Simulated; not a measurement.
Reactions of `CC(C)CC(=O)O`.

Isolated molecules relaxed with PBE0-D4/def2-TZVP; ΔE leaves out vibrations. CBS: MP2 limit from def2 TZ/QZ plus the TZ coupled-cluster correction, frozen cores. This one scheme is used for every species. DFT in def2-TZVPP. Open shells (•) are unrestricted, without spin–orbit coupling. For Ga outer-core shells are correlated without core-valence functions, which leaves a few kJ/mol of doubt a bond. Scalar relativity is left out up to krypton. One conformer a species, not always the lowest.

```tsv
reaction	PBE-D4 (eV)	B2PLYP (eV)	CCSD(T)/CBS(def2) (eV)
`CC(C)CC(=O)O` + H₂S → `CC(C)CS` + `O=CO`	0.33	0.37	0.40
`CC(C)CC(=O)O` + `CC(C)(C)N` → `CC(C)NC(C)(C)C` + `CC(=O)O`	0.32	0.37	0.37
`CC(C)CC(=O)O` + H₂ → `CCCC(=O)O` + CH₄	-0.65	-0.73	-0.63
`CC(C)CC(=O)O` + `[OH][Ga]([OH])[SH]` → `C[O][Ga]([OH])[SH]` + `CCCC(=O)O`	0.63	0.63	0.71
`CC(C)CC(=O)O` → `COC1CCCO1`	1.37	1.40	1.33
`CC(C)CC(=O)O` → `C[CH]C`• + `[CH2]C(=O)O`•	3.66	3.61	3.94
`CC(C)CC(=O)O` → `CCC(C)C(=O)O`	0.02	0.02	0.02
`CC(C)CC(=O)O` + H₂ → `CC(=O)O` + `CCC`	-0.59	-0.69	-0.54
`CC(C)CC(=O)O` + H₂O → `O=C(O)O` + `CC(C)C`	-0.20	-0.21	-0.05
`CC(C)CC(=O)O` + `O[SiH3]` → `O=C(O)O[SiH3]` + `CC(C)C`	-0.14	-0.14	-0.06
```

Largest T1 diagnostic: 0.019, for `[CH2]C(=O)O`•.

Wall times of runs on species here: PBE0-D4/def2-TZVP vibrational analysis (14 runs), 0.15 s to 5.1 min each. They ran on 2 to 4 threads of various AMD EPYC, Arm Neoverse and Intel Xeon processors (where recorded). Some shared hosts; development build.
